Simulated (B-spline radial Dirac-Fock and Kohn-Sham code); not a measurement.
Conversion-electron coefficients: Fl, 32 keV

Z = 114 (flerovium), transition energy 32 keV. These are calculated numbers from a radial B-spline solver; the model is a Dirac-Hartree-Slater potential of the neutral atom with a Latter tail (no hole, which puts coefficients of high multipoles low close above an edge), finite nucleus with surface currents. The K shell is not open to conversion at this energy. Subshells that would emit electrons below 1 keV are left out.

```tsv
subshell	electron energy (keV)	E1	E3	E4	E5	M3
L3	3.57	1.27	241000	2.23e+06	6.90e+06	7.76e+06
M1	20.81	0.0908	3480	59100	877000	469000
M2	21.28	0.170	212000	6.27e+06	1.26e+08	18200
M3	24.23	0.247	106000	2.70e+06	4.77e+07	3.03e+06
M4	25.01	0.106	19600	1.03e+07	1.02e+09	35700
M5	25.50	0.118	43800	1.09e+07	8.62e+08	83400
total		2.30	811000	4.91e+07	3.41e+09	1.31e+07
```

**Question.** For a pure E4 transition, what fraction of decays emits a photon?

**Answer.** 1/(1 + α) = 2.04e-08 with the total α = 4.91e+07; the total includes the outer subshells that are not listed.
